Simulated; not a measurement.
```yaml
crystal:
  periodic: [false, false, false]
  atoms:
    - {symbol: O, position_ang: [-0.066340, 0.036740, 2.570536]}
    - {symbol: Si, position_ang: [-0.813111, 0.258022, 1.045679]}
    - {symbol: Br, position_ang: [-0.285157, 2.458836, 0.243512]}
    - {symbol: O, position_ang: [-0.394368, -0.803275, -0.287205]}
    - {symbol: Si, position_ang: [0.527896, -0.458002, -1.814621]}
    - {symbol: H, position_ang: [0.589473, 0.296887, 2.767472]}
    - {symbol: H, position_ang: [-2.290693, 0.017697, 0.961950]}
    - {symbol: H, position_ang: [0.189812, 0.417040, -2.506392]}
    - {symbol: H, position_ang: [0.139812, 0.417040, -2.506392]}
    - {symbol: H, position_ang: [0.768488, -1.862300, -1.987378]}
basis:
  gaussian: {orbitals: def2-TZVPP}
hamiltonian: {xc: {name: LC-wPBE}}
accuracy: high
output: {forces: true}
```

```sh
$ dft run in.yaml --threads 4 --pin off --events-out ev --progress --plain --max-ram 10444MiB
```

Shortened log:

```
Functional definition: LC-wPBE
4225 factors; integrals over basis functions are off by at most 4.1e-8 eV
833 factors; integrals over basis functions are off by at most 2.2e-9 eV
mean field evaluation 1: about -89702.7707 eV, gradient 7.5e1 eV
mean field evaluation 2: about -89699.2034 eV, gradient 9.0e1 eV
mean field evaluation 4: about -89712.0257 eV, gradient 5.7e0 eV
mean field evaluation 8: about -89712.1449 eV, gradient 4.2e-1 eV
mean field evaluation 16: about -89712.1477 eV, gradient 2.2e-3 eV
mean field -89712.14773131 eV, -3296.8606200480 hartree, gradient 8.6e-8 eV, S^2 0.000000; 0 other end points of the search recorded, 0 dependent functions left out
reference -89712.14773131 eV, -3296.8606200480 hartree; 42, 42 occupied and 222, 222 virtual orbitals, 4225 factors
Total energy: -89712.14773131 eV, -3296.8606200480 hartree
Atom 0 at    -0.066340     0.036740     2.570536 Å, force   -26.929779    -9.882871   -10.310299 eV/Å
Atom 1 at    -0.813111     0.258022     1.045679 Å, force     1.643093    -0.730417    -1.638401 eV/Å
Atom 2 at    -0.285157     2.458836     0.243512 Å, force    -0.502633    -1.791625     0.778590 eV/Å
Atom 3 at    -0.394368    -0.803275    -0.287205 Å, force     0.002007     3.034185     0.175182 eV/Å
Atom 4 at     0.527896    -0.458002    -1.814621 Å, force     8.313186   -11.459605    15.068811 eV/Å
Atom 5 at     0.589473     0.296887     2.767472 Å, force    25.359255    10.126302     7.402835 eV/Å
Atom 6 at    -2.290693     0.017697     0.961950 Å, force     0.607793     0.430910     0.884114 eV/Å
Atom 7 at     0.189812     0.417040    -2.506392 Å, force  5731.326758     4.981106    -4.845066 eV/Å
Atom 8 at     0.139812     0.417040    -2.506392 Å, force -5738.800608     6.042358    -5.545537 eV/Å
Atom 9 at     0.768488    -1.862300    -1.987378 Å, force    -1.019072    -0.750343    -1.970228 eV/Å
Dipole moment:    -0.272572     0.008165    -0.342576 e Å
```

Task: What is wrong with this run?

Result: One atom was put on top of another. Self-consistency was reached. The result belongs to that input, not to the molecule as meant.
